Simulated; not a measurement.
Computed with an electronic-structure code on PBE0-D4/def2-TZVP structures; ΔE is electronic, products minus reactants. CCSD(T)/CBS is the MP2 limit (def2-TZVPP, def2-QZVPP) plus CCSD(T) − MP2 in def2-TZVPP, frozen cores. Functionals use def2-TZVPP. B3LYP here is the variant with VWN-RPA as its local correlation; programs differ in this. Each species was taken in one conformer, which may not be the lowest.

Consider the formal exchange of groups at the Si–O bond: `CCO[SiH2]N` + `FC[SiH3]` → `N[SiH2]C(F)[SiH3]` + ethanol.

```tsv
level	ΔE (kcal/mol)
PBE0-D4	25.9
PBE	25.2
B3LYP	29.1
HF/def2-TZVPP	32.9
MP2/def2-TZVPP	29.0
CCSD/def2-TZVPP	28.9
CCSD(T)/def2-TZVPP	28.2
CCSD/CBS(def2)	28.7
```

(1) What does CCSD(T)/CBS give? (Estimate.)

Largest T1 diagnostic among the species: 0.012.

Answers

(1) The calculation gave: +28.0 kcal/mol. The listed levels differ from it by -2.1, -2.8, 1.1, 4.9, 1.0, 0.9, 0.2, 0.7 kcal/mol.

The D4 term adds −1.1 kcal/mol with B3LYP and −0.6 kcal/mol with PBE0; it sums over pairs of atoms, weighted by their polarisabilities, and B3LYP, whose exchange is more repulsive, gets the larger term. From PBE to PBE0 (25 % exact exchange), in def2-TZVPP and without D4, ΔE moves by +1.3 kcal/mol.

CCSD(T)/CBS has its own doubt, a few kJ/mol and more with outer-core shells, so smaller differences from it don't rank the levels.

Wall-clock times of runs on species here (8 to 14 atoms): PBE0-D4/def2-TZVPP single point (4 runs), 1.7 to 4.1 s each; CCSD(T)/def2-TZVPP single point (4 runs), 23 s to 6.5 min each. They ran on 2 to 4 threads of Arm Neoverse V1 or Arm Neoverse V2 (where recorded). Some hosts were shared, and the program was a development build.
